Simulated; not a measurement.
A set of 12 reactions (group exchange), with CCSD(T)/CBS values in kJ/mol:

```
                                                                        reaction      ΔE
                   `C[B]([SiH3])[SnH3]` + `N=C=O` → `CB[SiH3]` + `O=C=[N][SnH3]`   -45.0
`C/C(O)=C(\C)Cl` + `[AlH2][CH2][GeH3]` → `[CH3][AlH][CH2][GeH3]` + `C/C(O)=C/Cl`   -35.7
                               `C[SiH2]B(C)C` + `CNCO` → `CB(C)C` + `C[SiH2]NCO`  -153.9
          `C=C(F)[SiH2][O][AlH2]` + `CCCC` → `CC[CH](C)[AlH2]` + `C=C(F)[SiH2]O`   212.2
                      `Cl[CH2][GeH2][SeH]` + `C=O` → `O=[CH][GeH2][SeH]` + `CCl`     2.9
                                   `CBOCO` + `F/C=C/Cl` → `C/C(Cl)=C/F` + `BOCO`    30.4
                           `C[SiH](S)[SiH2]Cl` + CH₄ → `C[SiH](C)[SiH2]Cl` + H₂S    69.9
                   `[SeH][InH2]` + `[CH3][GeH3]` → `[CH3][GeH2][SeH]` + `[InH3]`    67.6
                                 `CCCCCCCCCC#N` + `CCC` → `CCCCCCCC#N` + `CCCCC`   -16.4
                             `CCS[SiH3]` + `N=C(Cl)CO` → `CCS[SiH2]Cl` + `N=CCO`  -136.7
`Cl[CH2][GeH2][SeH]` + `[Cl][AlH][Cl]` → `[Cl][Al]([Cl])[SeH]` + `Cl[CH2][GeH3]`   -60.6
                             `C=C[SiH2][SiH2]F` + CH₄ → `C[SiH2][SiH2]F` + `C=C`     7.8
```

Gas-phase electronic energies from the program, PBE0-D4/def2-TZVP geometries. CCSD(T)/CBS is the MP2 limit (def2-TZVPP, def2-QZVPP) plus CCSD(T) − MP2 in def2-TZVPP, frozen cores. This one scheme is used for every species. Double bonds are as drawn, so ΔE can hold a change between cis and trans. Functionals use def2-TZVPP. B3LYP here is the variant with VWN-RPA as its local correlation; programs differ in this. def2 core potentials past Kr. For Ge, In, Se, Sn outer-core shells are correlated without core-valence functions, which leaves a few kJ/mol of doubt a bond. Scalar relativity is left out up to krypton. One conformer a species, not always the lowest. Close contacts that the SMILES don't draw, and that count in the energies: Al···F 2.08 Å in `C=C(F)[SiH2][O][AlH2]`.

Give the mean, mean absolute and largest difference (level minus CCSD(T)/CBS, kJ/mol) for: r2SCAN-D4, PBE0-D4, ωB97X-V, ωB97M-V, B2PLYP, r2SCAN, PBE0, B3LYP, SCS-MP2/def2-TZVPP, CCSD/def2-TZVPP, HF/def2-QZVPP, SCS-MP2/def2-QZVPP, HF/CBS(def2), MP2/CBS(def2). (An estimate is asked.)

Computed: 
| level | mean | mean absolute | largest |
| --- | --- | --- | --- |
| r2SCAN-D4 | 0.1 | 3.5 | -11.0 |
| PBE0-D4 | 0.1 | 5.0 | -15.7 |
| ωB97X-V | -0.7 | 3.5 | -8.0 |
| ωB97M-V | -1.4 | 3.2 | -8.1 |
| B2PLYP | -1.5 | 3.6 | -8.5 |
| r2SCAN | -0.4 | 3.8 | -11.8 |
| PBE0 | -1.2 | 5.8 | -14.9 |
| B3LYP | -2.4 | 5.5 | -14.0 |
| SCS-MP2/def2-TZVPP | -0.7 | 3.5 | -12.3 |
| CCSD/def2-TZVPP | -1.0 | 2.4 | -6.2 |
| HF/def2-QZVPP | -5.6 | 9.0 | -37.7 |
| SCS-MP2/def2-QZVPP | -0.9 | 3.1 | -11.4 |
| HF/CBS(def2) | -5.6 | 9.1 | -37.9 |
| MP2/CBS(def2) | -0.2 | 2.9 | -10.4 |

The largest T1 diagnostic in the set is 0.018, for `N=C=O` (customary mark 0.02).

CCSD(T)/CBS is a level of theory with its own doubt, and the functionals carry their triple-zeta basis error, so these figures describe this set and don't rank the functionals.

Wall times of runs on species here (3 to 30 atoms): PBE0-D4/def2-TZVPP single point (46 runs), 0.25 to 19 s each on 2 to 5 threads, plus one NVIDIA H100 GPU for 5 of the runs; wB97X-V/def2-TZVPP single point (46 runs), 0.45 to 19 s each on 2 to 5 threads, plus one NVIDIA H100 GPU for 5 of the runs; wB97M-V/def2-TZVPP single point (46 runs), 0.7 to 26 s each on 2 to 5 threads, plus one NVIDIA H100 GPU for 5 of the runs; CCSD(T)/def2-QZVPP single point (11 runs), 4.8 to 33 s each on 2 to 4 threads, plus one NVIDIA H100 GPU for 4 of the runs; MP2/def2-QZVPP single point (35 runs), 3.2 to 50 s each on 2 to 5 threads, plus one NVIDIA H100 GPU for 6 of the runs; PBE0-D4/def2-TZVP vibrational analysis (29 runs), 1.7 s to 6.6 min each on 2 to 4 threads. They ran on various AMD EPYC, Arm Neoverse and Intel Xeon processors (where recorded). Some hosts and some GPUs were shared, and the program was a development build.
